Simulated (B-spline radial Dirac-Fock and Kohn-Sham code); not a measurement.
Fm⁷⁺: non-radiative channels of the M1 vacancy

System: Fm⁷⁺ in the configuration [Rn] 5f7.

Calculated with a B-spline atomic structure program, using a relativistic independent-particle model: LDA orbitals of the hole state, radiative multipoles to third order, Auger rates from the Coulomb interaction with a continuum orbital, Dirac-Fock energies. Kinetic energies are configuration averages from the vacuum level; the two-hole energies are estimated from single-hole states.

```
transition  kinetic energy (eV)  width (meV)  share (%)
   M1-M2O4                128.8          247        1.3
   M1-M2O5                144.2          311        1.6
   M1-M3N3                235.9          596        3.1
   M1-M4N1                313.6          556        2.8
   M1-M5N1                574.3          744        3.8
   M1-M3N5                614.3          539        2.8
   M1-M4N3                894.1          240        1.2
   M1-M3N6               1025.1         4320       22.1
   M1-M3N7               1044.8         5100       26.2
   M1-M5N3               1155.1          268        1.4
   M1-M3O2               1270.2          251        1.3
   M1-M5N4               1465.5          247        1.3
   M1-M5N5               1535.3          322        1.7
   M1-M3O7               1659.7          274        1.4
   M1-M5N6               1945.6          266        1.4
   M1-M5N7               1966.4          379        1.9
```

Coster-Kronig rates are the weakest part of this model and often come out 1.5 to 2.5 times too large. The listed channels hold 75 % of the non-radiative rate. Summed by principal shells, of 19.5 eV in all: MMN 75.2 %, MMO 12.9 %, MNN 6.9 %, MMP 2.3 %, MNO 2.2 %, MNP 0.3 %.
